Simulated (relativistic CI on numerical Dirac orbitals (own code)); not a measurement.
Computed by Dirac-Coulomb-Breit CI, KLI orbitals optimised for each configuration, model QED, unscaled Slater integrals (own radial code, finite nucleus).

The strongest absorption lines from the ground level of an ion, among the configurations computed and to levels below about 5160 eV (vacuum wavelength in Å, gf): 2.5843 (1.2), 2.5856 (0.78), 2.5866 (0.43), 5.3549 (1.1), 5.4945 (1.1), 14.647 (0.84), 14.707 (0.53), 14.714 (1.2).

(1) Which ion is it?
A. Lr LXXXII
B. Lr LXXXIV
C. Cm LXXVII
D. Ts XCVIII

Results:

(1) B. Lr LXXXIV has 20 electrons and the ground level 3s²3p⁶3d² ³F2; the strongest line goes to 3s²3p⁵3d²4s ³G°3. The pattern of lines fixes the number of electrons, and along that sequence the line energies rise steadily with the charge (about as its square where n changes within one kind of shell, about linearly where n is kept but much faster in heavy ions where fine structure, which grows about as Z⁴, sets the gap, and irregularly where shells cross), which fixes Z. Configurations outside the model, such as inner-shell arrays, can give stronger lines. At this charge energies of transitions that change n are usually good to better than 1 %, and those within a shell (Δn = 0) to a few per cent.

LS names give the leading component of a level, which can be under half, so a name can repeat, a term be missing and a line seem to break the LS rules.

Time and hardware: the calculation behind this took 1.9 s of wall time on one thread of Intel Xeon Platinum 8488C (Sapphire Rapids). The host was shared, so the time is rough.
